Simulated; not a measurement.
Neutral flerovium, configuration [Rn] 5f14 6d10 7s2 7p2 (a chosen configuration; the ground configuration is not known).

Calculated with a radial shooting solver on a logarithmic mesh with Libxc functionals: scalar-relativistic Kohn-Sham, r2SCAN, spin-unpolarised, spherical densities, finite nucleus; meta-GGA in the generalised Kohn-Sham scheme; Fermi nuclear charge, rms radius 6.1 fm (estimated from 0.836 A^(1/3) + 0.57 fm).

Energy parts (eV):
total: -1339814.60
kinetic: 1802603.61
electron-nucleus: -3596829.41
Hartree: 473610.53
exchange-correlation: -19199.33

Orbitals (lengths in bohr, moments of r in powers of bohr; r(90%) holds 90 % of the orbital's charge):
orbital	occ.	eigenvalue (eV)	<1/r>	r(90%)
1s	2	-202026.8	196.4	0.0181
2s	2	-41551.05	46.36	0.0631
2p	6	-30792.62	32.17	0.0669
3s	2	-11208.58	16.42	0.154
3p	6	-8340.794	12.61	0.172
3d	10	-6661.470	11.29	0.164
4s	2	-3242.512	7.154	0.317
4p	6	-2314.123	5.751	0.361
4d	10	-1673.149	5.127	0.381
4f	14	-1088.024	4.754	0.373
5s	2	-858.7886	3.376	0.616
5p	6	-550.7892	2.743	0.719
5d	10	-315.2426	2.350	0.822
6s	2	-164.6390	1.558	1.25
5f	14	-100.0348	1.926	1.01
6p	6	-79.3949	1.191	1.58
6d	10	-17.8063	0.8404	2.30
7s	2	-16.0353	0.5946	3.15
7p	2	-3.1902	0.3530	5.49

The highest occupied level is 7p at -3.190 eV. The density falls to 0.001 e/bohr^3 at r = 4.85 bohr.

Timing: the run behind this took 0.13 s (wall time) on one thread (processor not recorded).
